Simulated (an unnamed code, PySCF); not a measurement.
Gas-phase reaction R1 → P1, each structure at its B3LYP-D3(BJ)/def2-TZVP stationary point, reached from a drawn start; harmonic modes at that level show minima.
R1, B2ClH5O (SMILES BOB.Cl) (charge 0, multiplicity 1):
```
atom    x (Å)    y (Å)    z (Å)
----  -------  -------  -------
O     -0.1495   0.3305   0.7122
B     -1.3015  -0.3299   0.6693
H     -1.5373  -1.0152  -0.2886
H     -2.0716  -0.2308   1.5730
B      1.0585   0.8790   0.5089
H      1.1139   1.9402  -0.0289
H      2.0167   0.3033   0.9200
H     -0.1183  -1.0702  -1.7332
Cl     0.9889  -0.8068  -2.3328
```
P1, B2ClH5O (SMILES BCl.BO) (charge 0, multiplicity 1):
```xyz
9

B     -0.655    -2.034     0.002
H     -0.962    -3.174     0.107
H     -1.422    -1.134    -0.014
Cl     1.046    -1.664    -0.136
B      0.460     1.523    -0.405
H     -0.157     1.228    -1.381
H      1.635     1.744    -0.430
O     -0.242     1.634     0.747
H      0.296     1.878     1.508
```

P less R. No zero-point or thermal terms. One arrangement of each flexible species, with no search for the lowest. No counterpoise correction.

Correlated levels freeze the cores.

The values were computed with the unnamed code (Gaussian orbitals); PySCF for the D3/D4 terms. No computed number here is a measurement.

Task: One of these levels gives 6.25 kcal/mol for the reaction energy. Which?
A) PBE-D4/def2-TZVPPD
B) B3LYP-D3(BJ)/def2-TZVPPD
C) HF/aug-cc-pV(Q+d)Z
D) MP2/aug-cc-pV(T+d)Z

Result: B, B3LYP-D3(BJ)/def2-TZVPPD. The others give 4.65 (HF/aug-cc-pV(Q+d)Z), 5.08 (PBE-D4/def2-TZVPPD), 3.48 (MP2/aug-cc-pV(T+d)Z)

The unnamed code is an electronic-structure program.
